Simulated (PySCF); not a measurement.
**Finite-field polarisability of Au⁺ (gold, charge +1)**

[Xe] 4f14 5d10, closed-shell 1S. Computed with PySCF 2.14 in aug-cc-pVTZ-PP with ECP60MDF (6s6p5d3f2g, 88 functions), with scalar relativity through the core potential. Frozen: 5s2 5p6. Energy changes in a uniform field (μhartree):

| axis | F (au) | HF | MP2 | CCSD | CCSD(T) |
| --- | --- | --- | --- | --- | --- |
| x | 0.0041 | -102.285 | -109.593 | -107.544 | -109.448 |
| x | 0.0082 | -409.272 | -438.549 | -430.344 | -437.977 |

**Question.** Derive α along x at CCSD(T) from the two fields.

**Answer.** With ΔE = −αF²/2 − γF⁴/24, α = −(16 ΔE(F) − ΔE(2F))/(6F²) = 13.02 bohr³.

**Question.** And the mean polarisability at each level?

**Answer.** HF 12.17, MP2 13.04, CCSD 12.79, CCSD(T) 13.02 bohr³.

Run time: the PySCF run behind this took 27 s (wall time) on one thread of Arm Neoverse V2. The host was shared with other jobs, which can slow a run. Work shared with other runs, such as the integrals, isn't counted.
